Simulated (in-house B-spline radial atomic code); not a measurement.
Orbital energies and mean radii along the 57-electron series, configuration [Kr] 4d10 4f11. The effective charge is n√(-2ε), a non-relativistic measure. Computed with a radial B-spline atomic code at the basis-set limit: Dirac-Hartree-Fock, average of the configuration, finite nuclei.

```json
{"ion": "Pt21+", "Z": "78", "energy of 4d5/2 (Eh)": "-31.554", "mean radius of 4d5/2 (bohr)": "0.45439", "energy of 4d3/2 (Eh)": "-32.24", "mean radius of 4d3/2 (bohr)": "0.44488", "energy of 4s1/2 (Eh)": "-47.17", "mean radius of 4s1/2 (bohr)": "0.41006", "energy of 4f5/2 (Eh)": "-22.603", "mean radius of 4f5/2 (bohr)": "0.45539", "effective charge of 4d5/2": "31.776"}
{"ion": "Au22+", "Z": "79", "energy of 4d5/2 (Eh)": "-33.702", "mean radius of 4d5/2 (bohr)": "0.44448", "energy of 4d3/2 (Eh)": "-34.441", "mean radius of 4d3/2 (bohr)": "0.43501", "energy of 4s1/2 (Eh)": "-49.943", "mean radius of 4s1/2 (bohr)": "0.40181", "energy of 4f5/2 (Eh)": "-24.501", "mean radius of 4f5/2 (bohr)": "0.44228", "effective charge of 4d5/2": "32.84"}
{"ion": "Hg23+", "Z": "80", "energy of 4d5/2 (Eh)": "-35.916", "mean radius of 4d5/2 (bohr)": "0.43498", "energy of 4d3/2 (Eh)": "-36.71", "mean radius of 4d3/2 (bohr)": "0.42555", "energy of 4s1/2 (Eh)": "-52.805", "mean radius of 4s1/2 (bohr)": "0.39382", "energy of 4f5/2 (Eh)": "-26.467", "mean radius of 4f5/2 (bohr)": "0.43", "effective charge of 4d5/2": "33.901"}
{"ion": "Tl24+", "Z": "81", "energy of 4d5/2 (Eh)": "-38.195", "mean radius of 4d5/2 (bohr)": "0.42587", "energy of 4d3/2 (Eh)": "-39.049", "mean radius of 4d3/2 (bohr)": "0.41647", "energy of 4s1/2 (Eh)": "-55.756", "mean radius of 4s1/2 (bohr)": "0.38607", "energy of 4f5/2 (Eh)": "-28.498", "mean radius of 4f5/2 (bohr)": "0.41847", "effective charge of 4d5/2": "34.961"}
{"ion": "Pb25+", "Z": "82", "energy of 4d5/2 (Eh)": "-40.541", "mean radius of 4d5/2 (bohr)": "0.41713", "energy of 4d3/2 (Eh)": "-41.456", "mean radius of 4d3/2 (bohr)": "0.40776", "energy of 4s1/2 (Eh)": "-58.796", "mean radius of 4s1/2 (bohr)": "0.37856", "energy of 4f5/2 (Eh)": "-30.596", "mean radius of 4f5/2 (bohr)": "0.4076", "effective charge of 4d5/2": "36.018"}
{"ion": "Bi26+", "Z": "83", "energy of 4d5/2 (Eh)": "-42.951", "mean radius of 4d5/2 (bohr)": "0.40874", "energy of 4d3/2 (Eh)": "-43.932", "mean radius of 4d3/2 (bohr)": "0.39939", "energy of 4s1/2 (Eh)": "-61.926", "mean radius of 4s1/2 (bohr)": "0.37128", "energy of 4f5/2 (Eh)": "-32.759", "mean radius of 4f5/2 (bohr)": "0.39735", "effective charge of 4d5/2": "37.073"}
{"ion": "Po27+", "Z": "84", "energy of 4d5/2 (Eh)": "-45.427", "mean radius of 4d5/2 (bohr)": "0.40067", "energy of 4d3/2 (Eh)": "-46.477", "mean radius of 4d3/2 (bohr)": "0.39134", "energy of 4s1/2 (Eh)": "-65.147", "mean radius of 4s1/2 (bohr)": "0.36421", "energy of 4f5/2 (Eh)": "-34.988", "mean radius of 4f5/2 (bohr)": "0.38765", "effective charge of 4d5/2": "38.127"}
{"ion": "At28+", "Z": "85", "energy of 4d5/2 (Eh)": "-47.967", "mean radius of 4d5/2 (bohr)": "0.39292", "energy of 4d3/2 (Eh)": "-49.09", "mean radius of 4d3/2 (bohr)": "0.38359", "energy of 4s1/2 (Eh)": "-68.461", "mean radius of 4s1/2 (bohr)": "0.35734", "energy of 4f5/2 (Eh)": "-37.282", "mean radius of 4f5/2 (bohr)": "0.37846", "effective charge of 4d5/2": "39.178"}
{"ion": "Rn29+", "Z": "86", "energy of 4d5/2 (Eh)": "?", "mean radius of 4d5/2 (bohr)": "?", "energy of 4d3/2 (Eh)": "?", "mean radius of 4d3/2 (bohr)": "?", "energy of 4s1/2 (Eh)": "?", "mean radius of 4s1/2 (bohr)": "?", "energy of 4f5/2 (Eh)": "?", "mean radius of 4f5/2 (bohr)": "?", "effective charge of 4d5/2": "?"}
{"ion": "Fr30+", "Z": "87", "energy of 4d5/2 (Eh)": "-53.243", "mean radius of 4d5/2 (bohr)": "0.37826", "energy of 4d3/2 (Eh)": "-54.522", "mean radius of 4d3/2 (bohr)": "0.36895", "energy of 4s1/2 (Eh)": "-75.368", "mean radius of 4s1/2 (bohr)": "0.3442", "energy of 4f5/2 (Eh)": "-42.065", "mean radius of 4f5/2 (bohr)": "0.36143", "effective charge of 4d5/2": "41.277"}
{"ion": "Ra31+", "Z": "88", "energy of 4d5/2 (Eh)": "?", "mean radius of 4d5/2 (bohr)": "?", "energy of 4d3/2 (Eh)": "?", "mean radius of 4d3/2 (bohr)": "?", "energy of 4s1/2 (Eh)": "?", "mean radius of 4s1/2 (bohr)": "?", "energy of 4f5/2 (Eh)": "?", "mean radius of 4f5/2 (bohr)": "?", "effective charge of 4d5/2": "?"}
{"ion": "Ac32+", "Z": "89", "energy of 4d5/2 (Eh)": "-58.777", "mean radius of 4d5/2 (bohr)": "0.36465", "energy of 4d3/2 (Eh)": "-60.229", "mean radius of 4d3/2 (bohr)": "0.35534", "energy of 4s1/2 (Eh)": "-82.658", "mean radius of 4s1/2 (bohr)": "0.33177", "energy of 4f5/2 (Eh)": "-47.107", "mean radius of 4f5/2 (bohr)": "0.34598", "effective charge of 4d5/2": "43.369"}
{"ion": "Th33+", "Z": "90", "energy of 4d5/2 (Eh)": "-61.641", "mean radius of 4d5/2 (bohr)": "0.35821", "energy of 4d3/2 (Eh)": "-63.186", "mean radius of 4d3/2 (bohr)": "0.34889", "energy of 4s1/2 (Eh)": "-86.448", "mean radius of 4s1/2 (bohr)": "0.32581", "energy of 4f5/2 (Eh)": "-49.726", "mean radius of 4f5/2 (bohr)": "0.33878", "effective charge of 4d5/2": "44.413"}
{"ion": "Pa34+", "Z": "91", "energy of 4d5/2 (Eh)": "?", "mean radius of 4d5/2 (bohr)": "?", "energy of 4d3/2 (Eh)": "?", "mean radius of 4d3/2 (bohr)": "?", "energy of 4s1/2 (Eh)": "?", "mean radius of 4s1/2 (bohr)": "?", "energy of 4f5/2 (Eh)": "?", "mean radius of 4f5/2 (bohr)": "?", "effective charge of 4d5/2": "?"}
{"ion": "U35+", "Z": "92", "energy of 4d5/2 (Eh)": "-67.562", "mean radius of 4d5/2 (bohr)": "0.34597", "energy of 4d3/2 (Eh)": "-69.306", "mean radius of 4d3/2 (bohr)": "0.33662", "energy of 4s1/2 (Eh)": "-94.328", "mean radius of 4s1/2 (bohr)": "0.31435", "energy of 4f5/2 (Eh)": "-55.157", "mean radius of 4f5/2 (bohr)": "0.32528", "effective charge of 4d5/2": "46.497"}
{"ion": "Np36+", "Z": "93", "energy of 4d5/2 (Eh)": "-70.619", "mean radius of 4d5/2 (bohr)": "0.34015", "energy of 4d3/2 (Eh)": "-72.47", "mean radius of 4d3/2 (bohr)": "0.33079", "energy of 4s1/2 (Eh)": "-98.425", "mean radius of 4s1/2 (bohr)": "0.30884", "energy of 4f5/2 (Eh)": "-57.969", "mean radius of 4f5/2 (bohr)": "0.31895", "effective charge of 4d5/2": "47.537"}
{"ion": "Pu37+", "Z": "94", "energy of 4d5/2 (Eh)": "-73.74", "mean radius of 4d5/2 (bohr)": "0.33453", "energy of 4d3/2 (Eh)": "-75.703", "mean radius of 4d3/2 (bohr)": "0.32515", "energy of 4s1/2 (Eh)": "-102.62", "mean radius of 4s1/2 (bohr)": "0.30347", "energy of 4f5/2 (Eh)": "-60.845", "mean radius of 4f5/2 (bohr)": "0.31287", "effective charge of 4d5/2": "48.577"}
```

(1) Fill in the row of Rn29+.

(2) Fill in the row of Ra31+.

(3) Fill in the row of Pa34+.

(4) How does the screening of 4d5/2 change?

Answers

(1) energy of 4d5/2 (Eh): -50.573; mean radius of 4d5/2 (bohr): 0.38545; energy of 4d3/2 (Eh): -51.772; mean radius of 4d3/2 (bohr): 0.37614; energy of 4s1/2 (Eh): -71.867; mean radius of 4s1/2 (bohr): 0.35068; energy of 4f5/2 (Eh): -39.641; mean radius of 4f5/2 (bohr): 0.36974; effective charge of 4d5/2: 40.228.

(2) energy of 4d5/2 (Eh): -55.978; mean radius of 4d5/2 (bohr): 0.37133; energy of 4d3/2 (Eh): -57.342; mean radius of 4d3/2 (bohr): 0.36202; energy of 4s1/2 (Eh): -78.964; mean radius of 4s1/2 (bohr): 0.3379; energy of 4f5/2 (Eh): -44.554; mean radius of 4f5/2 (bohr): 0.35353; effective charge of 4d5/2: 42.324.

(3) energy of 4d5/2 (Eh): -64.569; mean radius of 4d5/2 (bohr): 0.35198; energy of 4d3/2 (Eh): -66.212; mean radius of 4d3/2 (bohr): 0.34265; energy of 4s1/2 (Eh): -90.34; mean radius of 4s1/2 (bohr): 0.32; energy of 4f5/2 (Eh): -52.409; mean radius of 4f5/2 (bohr): 0.33188; effective charge of 4d5/2: 45.456.

(4) Z less the effective charge goes from 46.22 at Z = 78 to 45.42 at Z = 94; as the effective charge is taken from the energy by the non-relativistic formula, relativistic binding enters this too.

Cost: 17 timed runs behind this needed 0.56 to 2 s of wall time each (median 1 s), on one thread (processor not recorded).
